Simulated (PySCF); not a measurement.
Computed structure and properties of Gd(CN)3

System: Gd(CN)3 (singlet in the valence; each metal's 4f electrons, 7 of them, lie in its core potential, out of spins and levels); start: template (D3h). Method: PySCF 2.14.0, RKS PBE0, Gd lcecp-1-SVP with ECP53, C def2-SVP, N def2-SVP; non-relativistic Hamiltonian with scalar-relativistic core potentials where named; density fitting; no spin-orbit coupling.

Input of the relaxation:

```python
mol = gto.M(atom='''
Gd    -0.00000     0.00000    -0.00000
C      2.46286     0.00000    -0.00000
N      3.63289     0.00000    -0.00000
C     -1.23143     2.13290    -0.00000
N     -1.81645     3.14618    -0.00000
C     -1.23143    -2.13290     0.00000
N     -1.81644    -3.14618     0.00000''',
    basis={'Gd': 'lcecp-1-SVP', 'C': 'def2-SVP', 'N': 'def2-SVP'},
    ecp={'Gd': 'lcecp-1-SVP'},
    charge=0, spin=0)
mf = dft.RKS(mol, xc='PBE0')
mf.grids.atom_grid = (50, 194)  # f atoms: unpruned, at least (60, 302)
mf = mf.density_fit()  # fitting sets: Gd AutoAux, C def2-universal-JKFIT, N def2-universal-JKFIT
mf.conv_tol = 1e-08; mf.max_cycle = 55
mf.kernel(dm0)  # dm0: converged density of the start geometry
# quasi-Newton relaxation in Cartesian coordinates to a largest gradient under 0.00045 Eh/bohr, steps kept in the point group
```

Run from Python with OMP_NUM_THREADS=2; the lines above give its settings. Where DIIS fails, smearing, a level shift and second-order steps follow.
It took 29 s on 2 threads of Arm Neoverse V1 (shared host), from the converged density of the start.

Course of the relaxation:

```tsv
step	energy above end (eV)	largest force component within the symmetry (eV/Å)
0	0.1353	0.485
1	0.0438	0.664
2	0.0091	0.857
3	0.0008	0.244
4	0.0000	0.023
5	0.0000	0.003
```

Relaxed geometry (D3h):

```xyz
7

Gd    0.0000    0.0000    0.0000
C     2.3711    0.0000    0.0000
N     3.5378    0.0000    0.0000
C    -1.1856    2.0535    0.0000
N    -1.7689    3.0638    0.0000
C    -1.1856   -2.0535    0.0000
N    -1.7689   -3.0638    0.0000
```

```csv
contact,Å
Gd1–C2 (CN),2.371
Gd1–C4 (CN),2.371
Gd1–C6 (CN),2.371
```

On the finer grid (75, 302):

The HOMO is -9.81 eV and the LUMO is -3.75 eV. The dipole about the centre of mass is 0.00 D and the set of Mulliken populations of Gd1 outside the core potential is s 2.27, p 6.23, d 1.03, f 0.04. The D3(BJ) dispersion energy (not in the energies) is -0.167 eV.

```json
{"atom": "Gd1", "Mulliken (e)": "1.44", "Löwdin (e)": "0.90", "spin (e)": "0.00"}
{"atom": "C2", "Mulliken (e)": "-0.39", "Löwdin (e)": "-0.28", "spin (e)": "0.00"}
{"atom": "N3", "Mulliken (e)": "-0.09", "Löwdin (e)": "-0.02", "spin (e)": "0.00"}
{"atom": "C4", "Mulliken (e)": "-0.39", "Löwdin (e)": "-0.28", "spin (e)": "0.00"}
{"atom": "N5", "Mulliken (e)": "-0.09", "Löwdin (e)": "-0.02", "spin (e)": "0.00"}
{"atom": "C6", "Mulliken (e)": "-0.39", "Löwdin (e)": "-0.28", "spin (e)": "0.00"}
{"atom": "N7", "Mulliken (e)": "-0.09", "Löwdin (e)": "-0.02", "spin (e)": "0.00"}
```

The 4f levels lie in the core potential and are missing. Their spin isn't counted.

On the grid (50, 194), as all that follows. Harmonic modes: a minimum within the noise of the softest modes; lowest -20 cm⁻¹ (negative: unstable), highest 2284 cm⁻¹, zero-point energy 0.555 eV.

Taking off one CN (charge -1, singlet; the rest: singlet) in vacuum, both parts rigid, costs 8.83 eV; the small basis without counterpoise inflates it. Most of it is the attraction of opposite charges; other ways to part are cheaper, and one spin state was tried for the rest.

Rigid scan of CN along the line from its metal:

(distance to C2 (Å), energy (eV)): (2.07, 0.694), (2.17, 0.272), (2.27, 0.060), (2.37, 0.000), (2.47, 0.048), (2.57, 0.171), (2.77, 0.553), (3.07, 1.266), (3.47, 2.206), (3.97, 3.177)

One start shape was tried, so this needn't be the lowest isomer.

An lcecp potential fixes the number of 4f electrons, so in runs with it no electron can move into or out of that shell.
